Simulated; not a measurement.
Po II, 83 electrons, occupied as [Hg] 6p2.75 7p0.25 (fractional occupations, a model configuration). All-electron calculation, Dirac Kohn-Sham, BLYP, spin-unpolarised, spherical densities, point nucleus; open shells fill j = l - 1/2 first. Program: a radial shooting solver on a logarithmic mesh with Libxc functionals.

Unscreened Slater integrals over Kohn-Sham orbitals (hartree). Large and small components are both included. Empty in this configuration: 7p3/2.

F0(7p1/2,7p1/2): 0.13489
F0(7p1/2,6p3/2): 0.16857
G2(7p1/2,6p3/2): 0.012634
F0(7p1/2,6p1/2): 0.17086
G0(7p1/2,6p1/2): 0.0085952
F0(7p1/2,6s1/2): 0.17381
G1(7p1/2,6s1/2): 0.014612
F0(7p1/2,7p3/2): 0.12849
G2(7p1/2,7p3/2): 0.067721
F0(6p3/2,6p3/2): 0.33114
F2(6p3/2,6p3/2): 0.17886
F0(6p3/2,6p1/2): 0.35012
G2(6p3/2,6p1/2): 0.18250
F0(6p3/2,6s1/2): 0.37342
G1(6p3/2,6s1/2): 0.21642
F0(6p3/2,7p3/2): 0.15576
F2(6p3/2,7p3/2): 0.038880
G0(6p3/2,7p3/2): 0.0083608
G2(6p3/2,7p3/2): 0.011398
F0(6p1/2,6p1/2): 0.37405
F0(6p1/2,6s1/2): 0.40454
G1(6p1/2,6s1/2): 0.26892
F0(6p1/2,7p3/2): 0.15781
G2(6p1/2,7p3/2): 0.012037
F0(6s1/2,6s1/2): 0.44609
F0(6s1/2,7p3/2): 0.16042
G1(6s1/2,7p3/2): 0.016064
F0(7p3/2,7p3/2): 0.12322
F2(7p3/2,7p3/2): 0.067111

The run behind this needed 0.16 s on one thread (processor not recorded).
